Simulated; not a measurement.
PBE against PBE0 for [BBr3]+. Each level is taken at its own relaxed geometries (where no basis is named, def2-TZVP; DFT functionals carry a dispersion term only where D3 is named).

The structure compared is the lowest at PBE0 among those that both levels reach and that pass the checks made (modes over 15 cm⁻¹, clear bonding, no singlet with degenerate open orbitals and, where defined, T1 under 0.022 for singlets or 0.03 for open shells and <S²> within 0.1 of the pure value). Its geometry at PBE:

```xyz
4

B      0.0000    -0.0001     0.0000
Br    -1.5254    -1.1139    -0.1138
Br     0.0113     1.6803    -0.8697
Br     1.5141    -0.5663     0.9834
```
Charge +1, spin multiplicity 2.

| quantity | PBE | r2SCAN | B3LYP (VWN5) | PBE0 |
|---|---|---|---|---|
| quartet above doublet (kcal/mol) | 86.4 | 84.9 | 87.0 | ? |
| mean Br–B bond of the doublet (Å) | 1.892 | 1.884 | 1.890 | ? |
| highest mode of the doublet (cm⁻¹) | 752 | 755 | 717 | ? |
| harmonic zero-point energy of the doublet (kcal/mol) | 3.31 | 3.34 | 3.19 | ? |

**Question.** Estimate the withheld PBE0 values from the levels shown.

**Answer.** 
- quartet above doublet (kcal/mol), PBE0: 84.4
- mean Br–B bond of the doublet (Å), PBE0: 1.876
- highest mode of the doublet (cm⁻¹), PBE0: 733
- harmonic zero-point energy of the doublet (kcal/mol), PBE0: 3.18

PBE − PBE0: quartet above doublet (kcal/mol) +2.0; mean Br–B bond of the doublet (Å) +0.016; highest mode of the doublet (cm⁻¹) +19; harmonic zero-point energy of the doublet (kcal/mol) +0.13.

Energy differences are electronic, without zero-point terms. Open shells are unrestricted. Only some starts were tried; other isomers or loose complexes may lie lower. Modes are matched by rank, not by symmetry. The multiplicity alone is fixed; the levels may sit in different spatial states. 

PBE0 is itself an approximate functional, so these are differences between two approximations. Differences are taken before rounding.
Like structures have the same bonds, angles within 12° and torsions within 30°; open shells and d-metal species must also agree within 0.045 Å and 12 % in the top mode, and such a diatomic may not be both longer by over 0.015 Å and stiffer by over 3 % at one level, to screen out the grossest mismatches of electronic state.
Bonds are judged by distance (1.2 times the sum of covalent radii, 1.32 for bridging hydrogen, 1.5 where pieces are held stiffly; atoms across a flat four-ring of two O, N, S or halogen bridges, and doubly bridged s-block atoms, are not joined).
